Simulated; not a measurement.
Correlation energies from several functionals, in hartree. Species: Bh [Rn] 5f14 6d5 7s2; Si2+ [Ne] 3s2; Lr3+ [Rn] 5f14; Sn4+ [Kr] 4d10; As3+ [Ar] 3d10 4s2. Calculated with a radial shooting solver on a logarithmic mesh with Libxc functionals: non-relativistic Kohn-Sham, exchange-only LDA, spin-polarised, spherical densities, point nucleus. Every spin shell is full or empty, so the densities are truly spherical. Functionals are evaluated on that one density, not self-consistently.

functional       Bh      Si2+     Lr3+     Sn4+     As3+
PW92        -11.537  -0.96657  -10.977  -4.5785  -2.8153
VWN5        -11.582  -0.97120  -11.020  -4.5989  -2.8285
Wigner      -5.7063  -0.62316  -5.4639  -2.4906  -1.6099
Chachiyo    -11.419  -0.94926  -10.869  -4.5206  -2.7752
PBE         -6.9731  -0.43188  -6.6167  -2.5445  -1.4748
PBEsol      -7.7572  -0.51259  -7.3594  -2.8741  -1.6907
P86         -7.8038  -0.49361  -7.3972  -2.8766  -1.6793
PW91        -7.4544  -0.47867  -7.0771  -2.7526  -1.6068
OP (B88)    -5.8148  -0.47839  -5.5628  -2.3531  -1.4454
TPSS        -6.9661  -0.43663  -6.6131  -2.5462  -1.4789
SCAN        -7.0485  -0.43748  -6.6775  -2.5180  -1.4887
B95         -8.7225  -0.51630  -8.2970  -3.1213  -1.7965

Cost: 5 timed runs behind this needed 0.16 to 0.5 s of wall time each (median 0.27 s), on one thread (processor not recorded).
